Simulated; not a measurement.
The numbers below are computed, except where a source is named.
Q: Coulomb parameter of the 6d shell of neutral meitnerium in the model configuration [Rn] 5f14 6d7.5 7s1.5, as a second difference U = [E(n + 0.25) + E(n - 0.25) - 2 E(n)] / (0.25)^2 with all orbitals relaxed. "Bare": the charge of the atom changes with n. "Screened": the 7s shell takes up the change at fixed total charge, which measures U(6d,6d) + U(7s,7s) - 2 U(6d,7s). Level of theory: Dirac Kohn-Sham, PBE, spin-unpolarised, spherical densities, finite nucleus; open shells are shared between the two j in proportion to 2j + 1; Fermi nuclear charge, rms radius 6.02 fm (estimated from 0.836 A^(1/3) + 0.57 fm) (a radial shooting solver on a logarithmic mesh with Libxc functionals). Estimate both.

A: U(bare) = 8.342 eV, U(screened by 7s) = 0.355 eV. The step up makes a negative ion, whose loosely bound charge lowers the bare value.

Time and hardware: 5 timed runs behind this took 0.28 to 0.29 s of wall time each (median 0.28 s), on one thread (processor not recorded).
